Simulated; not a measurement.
Cost and result up the ladder for Ga(PH3)Et3 (C6H18GaP) (26 atoms). The state is a singlet with charge 0. Geometry: r2SCAN-D4/def2-SVP.

```xyz
26

Ga    0.4274    0.3371   -0.0582
P    -1.6284   -1.2864    0.2194
H    -1.4371   -2.6955    0.1973
H    -2.7031   -1.2458   -0.7114
H    -2.4226   -1.2408    1.3984
C    -0.5534    1.7662   -1.0519
C    -1.6816    2.4323   -0.2611
H    -0.9385    1.3551   -2.0038
H     0.1921    2.5284   -1.3498
H    -2.2061    3.2191   -0.8339
H    -2.4542    1.7040    0.0507
H    -1.3073    2.9013    0.6647
C     1.5760   -0.9346   -1.0853
C     1.0081   -1.3517   -2.4438
H     1.7862   -1.8252   -0.4639
H     2.5590   -0.4458   -1.2275
H     1.6646   -2.0533   -2.9907
H     0.0266   -1.8530   -2.3456
H     0.8462   -0.4809   -3.1015
C     0.7748    0.5878    1.8932
C     1.1702   -0.6885    2.6394
H    -0.1085    1.0553    2.3672
H     1.5822    1.3392    1.9880
H     1.3572   -0.5204    3.7160
H     0.3848   -1.4653    2.5755
H     2.0853   -1.1386    2.2186
```

The program on 4 threads of Intel Xeon Platinum 8488C on a shared host. Times are rough, and most runs start from the orbitals of an earlier one. CAM-B3LYP-D4/def2-TZVP serves as the yardstick here, not as an exact answer. Differences are given only for rows in sets of like size (and for xTB, whose basis is part of the method), since another set adds its own error. Binding counts from free atoms at the same level (Ga doublet, P quartet, H doublet, C triplet; other spins of the atoms weren't run), without zero-point energy or a counterpoise term.

The 6-31G sets use Cartesian d functions. LC-ωPBE has ω = 0.4 bohr⁻¹. B3LYP takes the VWN-RPA correlation. Correlated methods freeze 20 core orbitals; core or outer-core shells of Ga are correlated, in sets that lack core-valence functions. The rows differ in basis, and correlated rows in double-zeta sets carry the largest basis error.

Correlated methods converge slowly with the basis, most of all in double-zeta sets.

```csv
level,functions,wall time
HF/6-31G,132,1.5 s
B3LYP-D4/6-31G,132,2.6 s
PBE-D4/def2-SVP,224,3.1 s
PBE0-D4/def2-SVP,224,4.5 s
PBE-D4/def2-TZVP,379,4.7 s
MP2/def2-SVP,224,4.8 s
LC-ωPBE/def2-TZVP,379,7 s
r2SCAN-D4/def2-TZVP,379,9 s
CAM-B3LYP-D4/def2-TZVP,379,13 s
PBE0-D4/def2-TZVP (with forces),379,16 s
```

(1) Estimate what each level gives for the binding energy per atom (eV).

Answers

(1) 
```json
{"level": "HF/6-31G", "binding energy per atom (eV)": "2.67", "difference from CAM-B3LYP-D4/def2-TZVP (eV)": "–"}
{"level": "B3LYP-D4/6-31G", "binding energy per atom (eV)": "3.68", "difference from CAM-B3LYP-D4/def2-TZVP (eV)": "–"}
{"level": "PBE-D4/def2-SVP", "binding energy per atom (eV)": "3.78", "difference from CAM-B3LYP-D4/def2-TZVP (eV)": "–"}
{"level": "PBE0-D4/def2-SVP", "binding energy per atom (eV)": "3.76", "difference from CAM-B3LYP-D4/def2-TZVP (eV)": "–"}
{"level": "PBE-D4/def2-TZVP", "binding energy per atom (eV)": "3.76", "difference from CAM-B3LYP-D4/def2-TZVP (eV)": "0.03"}
{"level": "MP2/def2-SVP", "binding energy per atom (eV)": "3.56", "difference from CAM-B3LYP-D4/def2-TZVP (eV)": "–"}
{"level": "LC-ωPBE/def2-TZVP", "binding energy per atom (eV)": "3.70", "difference from CAM-B3LYP-D4/def2-TZVP (eV)": "-0.03"}
{"level": "r2SCAN-D4/def2-TZVP", "binding energy per atom (eV)": "3.72", "difference from CAM-B3LYP-D4/def2-TZVP (eV)": "-0.01"}
{"level": "CAM-B3LYP-D4/def2-TZVP", "binding energy per atom (eV)": "3.73", "difference from CAM-B3LYP-D4/def2-TZVP (eV)": "0.00"}
{"level": "PBE0-D4/def2-TZVP (with forces)", "binding energy per atom (eV)": "3.73", "difference from CAM-B3LYP-D4/def2-TZVP (eV)": "0.00"}
```
